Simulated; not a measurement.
Computed with an electronic-structure code on PBE0-D4/def2-TZVP structures; ΔE is electronic, products minus reactants. CCSD(T)/CBS adds triple-zeta CCSD(T) − MP2 to the extrapolated MP2 energy (def2 sets, frozen cores). This one scheme is used for every species. Double bonds are as drawn, so ΔE can hold a change between cis and trans. DFT in def2-TZVPP. One conformer a species, not always the lowest.

Consider the ligand exchange at the Al–O bond: `N=C[O][AlH2]` + `O/C=N/[SiH3]` → `[AlH2][O]/C=N\[SiH3]` + `N=CO`.

| level | ΔE (eV) |
| --- | --- |
| r2SCAN-D4 | 0.02 |
| MP2/def2-QZVPP | 0.02 |

Task: What does CCSD(T)/CBS give? (Estimate.)

Result: The calculation gave: +0.03 eV. The listed levels differ from it by -0.01, -0.01 eV.

Largest T1 diagnostic among the species: 0.015.

CCSD(T)/CBS has its own doubt, a few kJ/mol and more with outer-core shells, so smaller differences from it don't rank the levels.

Wall-clock times of runs on species here (6 to 11 atoms): PBE0-D4/def2-TZVPP single point (4 runs), 0.85 to 5.5 s each on 2 to 4 threads; CCSD(T)/def2-QZVPP single point, 9.2 min on 2 threads. They ran on various Arm Neoverse processors. The hosts were shared, and the program was a development build.
